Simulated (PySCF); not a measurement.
Input for PySCF:
```python
from pyscf import gto, scf, solvent

mol = gto.M(
    atom='''
B     0.544151    0.220376   -0.150240
H     1.538807    0.849214   -0.233331
Cl    0.360351   -0.625829    1.458642
Cl   -0.943364    1.158154   -0.646450
N     0.570095   -1.021694   -1.218914
H    -0.310098   -1.524996   -1.100326
H     1.344153   -1.652591   -1.015969
H     0.626937   -0.671165   -2.174048
''',
    basis='6-31g*',
    charge=0,
    spin=0,
    verbose=4,
)

mf = scf.RHF(mol)
mf = mf.PCM()
mf.with_solvent.method = 'IEF-PCM'
mf.with_solvent.eps = 1.8819
mf.with_solvent.r_probe = 0.5
mf.kernel()
```

Question: What total energy does HF/6-31G*, IEF-PCM(n-hexane) in PySCF give?

Answer: -1000.5303 Eh

Question: Estimate the nuclear repulsion energy that HF/6-31G*, IEF-PCM(n-hexane) returns for this input.

Answer: 201.6941 Eh

Question: Give the HOMO energy at the level HF/6-31G*, IEF-PCM(n-hexane).

Answer: -11.24 eV
